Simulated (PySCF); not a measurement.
In(NHMe2)Et3, C₈H₂₂InN.
SMILES: `C[CH2][In]([CH2]C)([CH2]C)<-[NH](C)C`

Computed, not measured: TDDFT B3LYP/def2-SVPD, vertical, gas phase, core orbitals frozen in the response, def2 core potentials past Kr in PySCF. Geometry: PBE0-D3(BJ)/def2-SVP, one conformer, isolated molecule. Spin–orbit coupling is left out.

Computed states:

```csv
state,E (eV),f
S1,4.76,0.016
S2,4.87,0.024
S3,5.08,0.015
S4,5.17,0.012
S5,5.60,0.0010
S6,5.63,0.0031
S7,5.66,0.0017
S8,5.73,0.017
S9,6.07,0.0057
S10,6.17,0.0025
```

Each state is given a Gaussian of 0.4 eV full width at half maximum, with ε(max) = 2.175×10⁸ f / Δν̃ (Δν̃ the width in cm⁻¹). The cross-section is σ = 3.8235×10⁻²¹ ε cm², given in Mb (10⁻¹⁸ cm²). The width is an assumption, not a result. The curve ends short of the highest state used, and states not computed would add to its high-energy end.

**Question.** What does the envelope look like, and where are its maxima?

**Answer.** 
```tsv
E (eV)	σ (Mb)
4.16	0.01
4.20	0.02
4.24	0.04
4.28	0.09
4.32	0.17
4.36	0.32
4.40	0.56
4.44	0.93
4.48	1.49
4.52	2.25
4.56	3.24
4.61	4.78
4.65	6.20
4.69	7.67
4.73	9.10
4.77	10.35
4.81	11.34
4.85	12.00
4.89	12.33
4.93	12.35
4.97	12.09
5.01	11.62
5.05	10.98
5.09	10.17
5.13	9.24
5.17	8.19
5.21	7.08
5.25	5.98
5.29	4.95
5.33	4.09
5.37	3.48
5.41	3.15
5.45	3.14
5.49	3.40
5.53	3.87
5.57	4.47
```

Maxima: 252 nm (4.91 eV), ε about 3200, made up of S1 (23%), S2 (49%) and S3 (20%) (ε in L mol⁻¹ cm⁻¹; maxima over ε = 5, shares over 10%). At its high-energy end, 5.57 eV, the curve is still rising (ε about 1200, from S6 and S8).

**Question.** Coming from long wavelengths, where does ε first pass 100 L mol⁻¹ cm⁻¹?

**Answer.** At about 283 nm (4.37 eV), 0.39 eV below S1.

**Question.** What would ε be at 4.91 eV, the highest of these maxima, with half the width (0.2 eV)?

**Answer.** About 3760 L mol⁻¹ cm⁻¹ against 3240, a factor of about 1.2; a lone state at its own centre would give exactly 2.

**Question.** On this curve, what absorbance would a 10⁻³ mol/L sample give at 254 nm over a 1 cm path?

**Answer.** 254 nm is 4.881 eV, where ε is about 3200 L mol⁻¹ cm⁻¹, so A = ε c l ≈ 3.2 (Beer–Lambert, with the gas-phase spectrum and the assumed width).

Timing: the TDDFT B3LYP/def2-SVPD run behind this (32 atoms in its input) took 6.2 min (wall time) on 2 threads of Intel Xeon at 2.5 GHz, with a peak memory of 2.9 GiB. The host was shared with other jobs.
